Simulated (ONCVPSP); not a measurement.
Configuration tests for Th (Z = 90) (ONCV)

| Item | Value |
| --- | --- |
| Element | thorium |
| Generator | ONCVPSP 4.0.1 |
| Type | optimised norm-conserving Vanderbilt (ONCV) |
| Functional | revPBE |
| Relativity | scalar-relativistic |
| Frozen core | [Xe] 4f14 5d10 |
| Valence charge | 12 |
| Reference configuration | 6s2 6p6 6d2 7s1.75 (charge +0.25) |
| Partial waves | 6s+7s: rc 2.50 bohr, ncon 3, nbas 6, qcut 3.7 1/bohr, 2 projectors; 6p: rc 2.10 bohr, ncon 4, nbas 7, qcut 3.6 1/bohr, 2 projectors, debl 1.1 Ha; 6d: rc 4.00 bohr, ncon 4, nbas 9, qcut 4 1/bohr, 2 projectors, debl 2.8 Ha; f scattering state at 0.13 Ha: rc 3.95 bohr, ncon 4, nbas 8, qcut 2.7 1/bohr, 3 projectors, debl 0.6 Ha |
| Local potential | polynomial inside 1.95 bohr (lpopt 2, dvloc0 1 Ha) |
| Core correction | none |

In the f channel the program set the typed energies aside and used -0.190, 0.410, 1.010 Ha.

Energies are relative to the spin-unpolarised reference configuration 6s2 6p6 6d2 7s1.75; without spin polarisation the order of configurations can differ from experiment.

| valence configuration | charge | ΔE all-electron (eV) | error AE − PS (meV) |
| --- | --- | --- | --- |
| 6s2 6p6 6d2 7s2 | 0 | -1.240 | +0.3 |
| 6s2 6p6 6d2 7s1 | +1 | 5.580 | -3.3 |
| 6s2 6p6 6d2 7s0 | +2 | 17.644 | -17 |
| 6s2 6p6 6d1 7s2 7p1 | 0 | 1.030 | -3.6 |

Note: no bound ghost flagged; GHOST(+) flagged for f at 27.2 eV, f at 232.4 eV, p at 312.6 eV, f at 416.4 eV.

Cost: the ONCVPSP run behind this took 13 s of wall time on one thread (processor not recorded).
